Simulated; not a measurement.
Problem. Charge is removed step by step from the 2s level of Fe21+, starting from [He] 2s2 2p1. All-electron calculation, non-relativistic Kohn-Sham, LDA (Slater exchange, Perdew-Wang correlation), spin-unpolarised, spherical densities, point nucleus. Program: a radial shooting solver on a logarithmic mesh with Libxc functionals. At the starting occupation the eigenvalue is -1787.5 eV. Estimate the energy to remove one whole electron from this level, the eigenvalue at the end, and how far E(n) bends from a straight line.

Solution. Delta-SCF 1832.7 eV; final eigenvalue -1877.8 eV; the deviation from the straight line is -11.290 eV at 0.5 electron removed, the largest on the grid computed. Slater's transition state (half an electron removed) gives 1832.7 eV. Integrating minus the eigenvalue over the occupation (Janak's theorem) gives 1832.7 eV. The mean slope of the eigenvalue, de/dn, is 90.3 eV per electron.

Run times: 11 timed runs behind this took 0.04 s of wall time each, on one thread (processor not recorded).
